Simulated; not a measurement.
All-electron atom: Ca4+ in [Ne] 3s2 3p4 (the NIST ground configuration).

All-electron calculation, non-relativistic Kohn-Sham, TPSS, spin-polarised, spherical densities, point nucleus; open shells are filled with parallel spins first; meta-GGA in the generalised Kohn-Sham scheme. Program: a radial shooting solver on a logarithmic mesh with Libxc functionals.

Energy parts (hartree):
total: -672.58684
kinetic: 672.00809
electron-nucleus: -1559.97087
Hartree: 249.87364
exchange-correlation: -34.49771

Orbitals (lengths in bohr, moments of r in powers of bohr; r(max) is where P^2 peaks; r(90%) holds 90 % of the orbital's charge):
\begin{tabular}{lrrrrrr}
orbital & occ. & eigenvalue (hartree) & <r^2> & r(max) & <r^4> & r(90%) \\ \hline
1s up & 1 & -146.9509 & 0.008023 & 0.05081 & 0.0001652 & 0.138 \\
1s down & 1 & -146.9248 & 0.008021 & 0.05081 & 0.0001651 & 0.138 \\
2s up & 1 & -17.29587 & 0.1581 & 0.3012 & 0.04428 & 0.568 \\
2s down & 1 & -17.27737 & 0.1579 & 0.3013 & 0.04403 & 0.568 \\
2p up & 3 & -14.45937 & 0.1328 & 0.2466 & 0.03664 & 0.540 \\
2p down & 3 & -14.42913 & 0.1326 & 0.2469 & 0.03643 & 0.540 \\
3s up & 1 & -3.64459 & 1.378 & 0.9704 & 2.933 & 1.62 \\
3s down & 1 & -3.50863 & 1.397 & 0.9723 & 3.041 & 1.64 \\
3p up & 3 & -2.90425 & 1.551 & 1.001 & 3.892 & 1.74 \\
3p down & 1 & -2.77630 & 1.587 & 1.006 & 4.119 & 1.77 \\
\end{tabular}

The highest occupied level is 3p down at -75.547 eV. Spin moment in Bohr magnetons: 2. The electron density at the nucleus is 5330 e/bohr^3. The density falls to 0.001 e/bohr^3 at r = 2.65 bohr. The spin density at the nucleus is 0.2412 e/bohr^3 (1s -0.2948, 2s 0.2615, 3s 0.2745), a Fermi contact field of 12.6 T.

The calculation behind this needed 0.1 s on one thread (processor not recorded).
